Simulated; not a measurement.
## Interaction energy ladder

The pair of H2 (SMILES [H][H], atoms 1–2) and CF4 (SMILES FC(F)(F)F, atoms 3–7), both closed shells, in one local arrangement (a lower one may exist), relaxed at PBE0-D4/def2-TZVP:

```tsv
atom	x (Å)	y (Å)	z (Å)
H1	0.3641	-0.1694	-2.5288
H2	-0.3469	-0.3948	-2.5048
F3	0.4447	-1.0953	0.7300
C4	-0.0034	0.1127	1.0063
F5	-0.0211	0.2862	2.3130
F6	0.7870	1.0118	0.4551
F7	-1.2245	0.2487	0.5292
```

Basis: def2-TZVPPD, with def2-QZVPPD for the basis limit; cores frozen in the correlated methods. B3LYP uses VWN-RPA correlation. Extrapolation: Hartree–Fock as exp(−7.88 √X), correlation as X^−2.97. Interaction energies count from these two fragments, frozen as in the pair, with the counterpoise correction; negative means bound.

(1) What is the interaction energy by CCSD(T) at an estimated basis limit (MP2 extrapolated from triple and quadruple zeta, plus CCSD(T) − MP2 in triple zeta)? (To be estimated.)

T1 diagnostic: at most 0.012.

## Answers

(1) Computed: -0.33 kcal/mol. Hartree–Fock alone gives 0.12 kcal/mol at the basis limit, so without correlation the pair would not bind at this distance. It counts from the two fragments frozen as in the pair.

The same quantity by other methods in triple zeta, and each one's difference from that estimate:
```
   method  E_int (kcal/mol)  difference
   PBE-D4             -0.46       -0.13
revPBE-D4             -0.36       -0.03
  BLYP-D4             -0.10        0.23
r2SCAN-D4             -0.25        0.08
   B97M-V             -0.32        0.01
  PBE0-D4             -0.39       -0.06
 B3LYP-D4             -0.21        0.12
 HSE06-D4             -0.39       -0.06
  wB97X-V             -0.40       -0.07
  wB97M-V             -0.34       -0.01
   B2PLYP             -0.01        0.32
       HF              0.13        0.46
      MP2             -0.24        0.09
     CCSD             -0.23        0.10
  CCSD(T)             -0.29        0.04
```
Differences are method less estimate.

Basis-set superposition shift (counterpoise-corrected less uncorrected): CCSD(T) 0.12; MP2 0.11; HF 0.02; PBE0-D4 0.02; wB97M-V 0.02 kcal/mol.

For scale, one of the runs: CCSD(T)/def2-TZVPPD, 231 basis functions, launched by `dft run in.yaml --threads 4 --pin off --events-out ev --progress --plain --max-ram 9574MiB`. Time: 45 s of wall clock on 4 CPU threads of an AMD EPYC 9R45; the host was shared. Peak host memory: 4.7 GiB.
